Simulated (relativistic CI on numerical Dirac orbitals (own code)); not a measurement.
## Am V: q coefficients

Calculated at this level of theory: Dirac-Coulomb-Breit CI, KLI orbitals optimised for each configuration, valence Slater integrals scaled by 0.85, P86 correlation energy added to each configuration, derivatives by finite differences, QED left out (own radial code, finite nucleus).

Configuration list (outside the closed core [Rn]): 5f5, 5f4.7s, 5f3.7s2. The list is cut by size and lacks configurations that can hold low levels.

With x = (α/α₀)² − 1 an excitation energy changes as ω = ω₀ + qx; K = 2q/ω₀ is the relative enhancement. Terms are leading LS components, so labels can repeat.

Lowest level 5f5 6H°_5/2.

```
       Level  ω₀ (cm⁻¹)  q (cm⁻¹)
 5f5 6H°_7/2     3863.6      4724
 5f5 6H°_9/2     7375.2      7810
 5f5 6F°_5/2     8525.4      2206
 5f5 6F°_3/2     8601.8      3717
 5f5 6F°_1/2     9005.4      5064
5f5 6H°_11/2    10383.2      9359
 5f5 6F°_7/2    11981.0      6564
5f5 6H°_13/2    12901.6      9673
5f5 6H°_15/2    14345.8      6300
 5f5 6F°_9/2    15397.9      9060
 5f5 6F°_5/2    16975.4      6209
5f5 4M°_15/2    18256.4      6525
5f5 6F°_11/2    18556.8     10520
 5f5 4F°_3/2    19181.6      6868
 5f5 4I°_9/2    20651.9      4867
5f5 4L°_13/2    20778.3      5161
5f5 4K°_11/2    20846.4      5284
 5f5 4G°_7/2    22072.8      8481
 5f5 4P°_5/2    22264.0      3931
5f5 4M°_17/2    23096.2      7243
 5f5 2P°_1/2    24507.7      3922
 5f5 6P°_3/2    25865.8      5483
5f5 4L°_15/2    26007.9      9411
```

At this charge configurations can still be misplaced by up to about 7 % of their energy. Levels and lines within the n = 5 or 6 shells can be off by up to 10 % or somewhat more, and those that change n by about 2 %, since core polarisation is missing.

Which transition from the lowest level has the largest |K|?

5f5 6H°_7/2 at 3863.6 cm⁻¹, K = 2.45.
